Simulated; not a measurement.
Abridged output of a molecular run:

```
Functional definition: HF
2536 factors; integrals over basis functions are off by at most 1.2e-3 eV
mean field evaluation 1: about -33028.6509 eV, gradient 6.1e1 eV
mean field evaluation 2: about -33028.9884 eV, gradient 6.1e1 eV
mean field evaluation 4: about -33036.9656 eV, gradient 6.4e0 eV
mean field evaluation 8: about -33037.1106 eV, gradient 4.4e-1 eV
mean field evaluation 16: about -33037.1116 eV, gradient 1.9e-6 eV
mean field -33037.11155394 eV, -1214.0914562487 hartree, gradient 1.9e-6 eV, S^2 0.000000; 0 other end points of the search recorded, 0 dependent functions left out
15 core orbitals not correlated: weight in the atoms' cores, before any rotation towards them, 1.000 or more for the frozen orbitals, at most 0.000 for the correlated occupied ones
reference -33037.11155394 eV, -1214.0914562487 hartree; 29, 29 occupied and 377, 377 virtual orbitals, 2536 factors
second order -46.63133928 eV of doubles, -0.00000000 eV of singles
cycle   1  -46.80248238 eV  change   -1.7e-1 eV  update   1.8e-1
cycle   2  -47.84873730 eV  change    -1.0e0 eV  update   7.4e-2
cycle   3  -48.21831870 eV  change   -3.7e-1 eV  update   3.6e-2
cycle   4  -48.21038560 eV  change    7.9e-3 eV  update   1.1e-2
cycle   5  -48.19805794 eV  change    1.2e-2 eV  update   5.2e-3
cycle   6  -48.19994461 eV  change   -1.9e-3 eV  update   2.0e-3
cycle   7  -48.19995564 eV  change   -1.1e-5 eV  update   9.5e-4
cycle   8  -48.19958982 eV  change    3.7e-4 eV  update   3.2e-4
cycle   9  -48.19975604 eV  change   -1.7e-4 eV  update   1.5e-4
cycle  10  -48.19982342 eV  change   -6.7e-5 eV  update   4.4e-5
perturbative correction -2.13132528 eV, -0.0783247595 hartree
Total energy: -33087.44270264 eV, -1215.9410918478 hartree
```

Its atoms:

Z-matrix (Å, degrees):
```
Zr
Cl 1 2.374
C 1 2.878 2 92.2
O 1 1.902 2 112.5 3 -140.1
Cl 1 2.374 2 110.1 3 93.4
N 1 1.989 2 107.5 3 -23.4
C 1 3.144 2 116.5 3 -42.9
H 3 1.099 1 71.2 2 52.2
H 3 1.095 1 123.8 2 149.9
H 3 1.097 1 125.9 2 -45.2
H 4 0.954 1 161.5 2 -64.6
C 7 1.521 1 121.5 2 149.7
H 7 1.100 1 122.8 2 -0.1
H 7 1.094 1 80.2 2 -103.6
H 12 1.092 7 110.1 1 147.3
H 12 1.092 7 111.9 1 -93.2
H 12 1.092 7 110.7 1 27.5
```

**Question.** Which basis set was used?
A. def2-SVP
B. def2-TZVPP
C. cc-pV(D+d)Z
D. def2-SVPD

**Answer.** B. It gives 421 functions.

**Question.** Write the keys of the input that set method, charge and spin (a neutral closed shell needs none for the last two).

**Answer.** 
```yaml
correlation: {method: ccsd_t}
```

Wall-clock times of runs on this molecule (17 atoms): CCSD(T)/def2-SVP single point, 5.5 s; CCSD(T)/def2-TZVPP single point, 25 s. They ran on one NVIDIA H100 GPU, with 4 threads of AMD EPYC 7R13. The hosts and some GPUs were shared, and the program was a development build.
